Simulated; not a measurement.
Breaking the In1–H2 bond in H3In (SMILES [InH3]) (multiplicity 1 held, fragments rigid). Energies count from the point at 1.731 Å.
Geometry at that point (charge 0, multiplicity 1):
```csv
atom,x (Å),y (Å),z (Å)
In,0.0000,0.0000,0.0000
H,0.6866,-0.4744,1.5160
H,-0.3914,1.6604,-0.2909
H,-0.2953,-1.1861,-1.2251
```

R- and RO- levels are restricted; in cc, def2 and unpolarised 6-31G sets they are followed outwards from rest. U- levels take the lowest unrestricted solution at each point, which mixes spins at long bonds. Active spaces are followed from a long bond inwards. Levels need not reach the same state.

Frozen-core correlation. Filled d and f shells under p-block atoms count as core.

Codes used: unnamed code (Gaussian orbitals). Values without a source in brackets are computed. In def2 rows elements past Kr take small-core potentials, without spin–orbit coupling.

| level | energy at R = 5.538 Å (kcal/mol) |
|---|---|
| R-HF/def2-TZVPP | 143.49 |
| U-HF/def2-TZVPP | 55.66 |
| U-r2SCAN/def2-TZVPP | 72.35 |
| R-wB97X-V/def2-TZVPP | ? |
| R-CCSD/def2-TZVPP | 81.05 |
| R-CCSDT/def2-TZVPP | 74.70 |
| R-CCSDT(Q)/def2-TZVPP | 73.87 |
| CASSCF(2,2)/def2-TZVPP | ? |
| FIC-MRCISD on CASSCF(2,2)/def2-TZVPP | 74.06 |

At this long bond R-CCSD ends too high (81.05 kcal/mol against 74.06 from FIC-MRCISD), which is a failure of the method on a closed-shell reference and not the bond's true energy.

Fill in the missing entries.


- R-wB97X-V/def2-TZVPP, energy at R = 5.538 Å (kcal/mol): 136.82
- CASSCF(2,2)/def2-TZVPP, energy at R = 5.538 Å (kcal/mol): 66.17

Doubts at one or more of the structures used: a restricted determinant that unrestricted orbitals would lower (R-HF/def2-TZVPP, R-wB97X-V/def2-TZVPP, R-CCSD/def2-TZVPP, R-CCSDT/def2-TZVPP, R-CCSDT(Q)/def2-TZVPP); a spin-contaminated determinant (U-HF/def2-TZVPP, U-r2SCAN/def2-TZVPP); other coupled-cluster roots lie near (R-CCSD/def2-TZVPP, R-CCSDT/def2-TZVPP, R-CCSDT(Q)/def2-TZVPP); T1 above 0.05 (R-CCSD/def2-TZVPP, R-CCSDT/def2-TZVPP, R-CCSDT(Q)/def2-TZVPP).

The program is a quantum-chemistry and plane-wave code.
